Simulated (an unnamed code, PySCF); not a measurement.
System: H4F3, net charge 1, singlet state. 
Coordinates optimised at B3LYP-D3(BJ)/def2-TZVP (unnamed code):
```xyz
7

F      0.5322     0.6156    -0.0701
H      0.0962     0.1787    -0.9095
H      0.2627     0.2365     0.8623
F     -0.0975    -0.2629     2.0085
H      0.2364     0.0585     2.8277
F     -0.4681    -0.3914    -1.9340
H     -0.2944    -0.1256    -2.8201
```
Charge +1, spin multiplicity 1.

Quantity: vertical electron affinity (to the doublet state of charge +0; a negative value means that the extra electron is unbound and the number depends on the basis; each state is the SCF solution reached for its spin), in eV. Cores are frozen in the correlated levels unless marked. Open shells are spin-unrestricted. Spin-orbit coupling is left out. Non-relativistic. 

```
level                 program  vertical electron affinity (eV)
--------------------  -------  -------------------------------
SVWN5/def2-TZVPD      unnamed                             4.37
PBE/def2-TZVPD        unnamed                             4.26
r2SCAN/def2-TZVPD     unnamed                              [?]
B3LYP/def2-TZVPD      unnamed                             4.15
PBE0/def2-TZVPD       unnamed                             3.91
BHLYP/def2-TZVPD      unnamed                             3.68
M06-2X/def2-TZVPD       PySCF                              [?]
CAM-B3LYP/def2-TZVPD  unnamed                             3.83
wB97M-V/def2-TZVPD    unnamed                              [?]
wB97X-V/def2-TZVPD    unnamed                             3.34
wB97X/def2-TZVPD      unnamed                             3.19
B2PLYP/def2-TZVPD     unnamed                             3.74
SCS-MP2/aug-cc-pVDZ   unnamed                              [?]
CCSD/aug-cc-pVDZ      unnamed                             3.73
```

Question: Fill in the missing entries.

Answer: 
- r2SCAN/def2-TZVPD, vertical electron affinity (eV): 4.02
- M06-2X/def2-TZVPD, vertical electron affinity (eV): 3.56
- wB97M-V/def2-TZVPD, vertical electron affinity (eV): 3.41
- SCS-MP2/aug-cc-pVDZ, vertical electron affinity (eV): 3.61
